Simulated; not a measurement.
## Abstraction of Br: CHBr2Cl + C2H2F → CHBrCl + C2H2BrF

Species: CHBr2Cl (chlorodibromomethane) `ClC(Br)Br`, singlet; C2H2F `C=[C]F`, doublet; CHBrCl `Cl[CH]Br`, doublet; C2H2BrF `C=C(F)Br`, singlet. A radical takes Br: the energy is the difference in strength between two C–Br bonds in different surroundings.

Shapes, held fixed at every level: PBE0-D4/def2-TZVP. Programs: an electronic-structure code. Electronic energies: no zero-point or thermal term.

| level | kind | ΔE (kJ/mol) | core time (sum over the molecules) |
| --- | --- | --- | --- |
| HF/def2-TZVPP | Hartree–Fock | -74.5 | – |
| SPW92/def2-TZVPP | LDA | -97.2 | 11 s |
| PBE-D4/def2-TZVPP | GGA | -88.1 | 23 s |
| BHLYP-D4/def2-TZVPP | global hybrid | -87.7 | 31 s |
| r2SCAN0-D4/def2-TZVPP | global hybrid | -90.1 | 53 s |
| wB97X-V/def2-TZVPP | range-separated hybrid | -89.3 | 76 s |
| B2PLYP/def2-TZVPP | double hybrid | -88.1 | 56 s |

B2PLYP/def2-TZVPP gives ΔE = -88.1 kJ/mol; the levels span -97.2 to -74.5. The median of the levels is -88.1. No measured value is set beside it here. Spin contamination: C2H2F (⟨S²⟩ up to 0.93). Open shells run unrestricted. Relativity is left out for Br. Outer-core shells of Br are correlated, in sets that cover them unevenly. Core time is wall time times threads, on shared x86 and Arm servers, and rough.

Time and hardware: 31 timed runs behind this (inputs of 4 to 6 atoms) took 0.7 to 87 s of wall time each (median 4.8 s), on 2 to 4 threads of Arm Neoverse V1 (where recorded), plus one NVIDIA H100 GPU for one of the runs. Some hosts and some GPUs were shared with other jobs. The program was a development build.
